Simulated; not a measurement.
Values are calculated unless marked as measured or tabulated.
The einsteinium ion Es27+, 72 electrons, occupied as [Xe] 4f14 5d4.

Level of theory: scalar-relativistic Kohn-Sham, LB94 model potential, spin-polarised, spherical densities, finite nucleus; open shells are filled with parallel spins first (spin-orbit coupling, left out, can overturn this in heavy ions); Fermi nuclear charge, rms radius 5.85 fm (estimated from 0.836 A^(1/3) + 0.57 fm) (a radial shooting solver on a logarithmic mesh with Libxc functionals).

Energy parts (Ry):
kinetic: 81734.7515
electron-nucleus: -168399.0117
Hartree: 20670.9870
(The LB94 potential has no energy functional, so no total or exchange-correlation energy is given.)

Orbitals (lengths in bohr, moments of r in powers of bohr):
orbital  occ.  eigenvalue (Ry)       <r^4>      <r>
1s up       1        -10301.01   1.304e-07  0.01218
1s down     1        -10301.01   1.304e-07  0.01218
2s up       1        -2028.548  0.00001716  0.05106
2s down     1        -2028.517  0.00001716  0.05106
2p up       3        -1649.122  0.00001694  0.04864
2p down     3        -1649.097  0.00001694  0.04864
3s up       1        -564.7001   0.0006016   0.1319
3s down     1        -564.6573   0.0006017   0.1320
3p up       3        -461.1203   0.0007606   0.1378
3p down     3        -461.0811   0.0007606   0.1378
3d up       5        -381.2077   0.0005926   0.1258
3d down     5        -381.1380   0.0005927   0.1258
4s up       1        -188.4785     0.01159   0.2830
4s down     1        -188.3938     0.01162   0.2831
4p up       3        -154.6506     0.01656   0.3074
4p down     3        -154.5939     0.01661   0.3076
4d up       5        -124.1289     0.01995   0.3165
4d down     5        -124.0862     0.02001   0.3167
4f up       7        -93.23791     0.01938   0.3041
4f down     7        -93.20587     0.01943   0.3043
5s up       1        -81.14009      0.1603   0.5543
5s down     1        -81.13730      0.1587   0.5528
5p up       3        -69.34063      0.2404   0.6125
5p down     3        -69.25464      0.2379   0.6106
5d up       4        -57.77722      0.3469   0.6671
5d down     0        -57.63294      0.3435   0.6648

The highest occupied level is 5d up at -786.10 eV. Spin moment in Bohr magnetons: 4. The electron density at the nucleus is 1.258e+07 e/bohr^3 (large components only). For comparison, the ionisation energy in NIST's Atomic Spectra Database is 790 eV (theoretical). In exact Kohn-Sham theory the highest level is minus the ionisation energy, but local and semilocal functionals leave it too shallow, through self-interaction and a potential that decays too fast; potentials with the right tail come closer.

Run time: the run behind this took 0.35 s on one thread (processor not recorded).
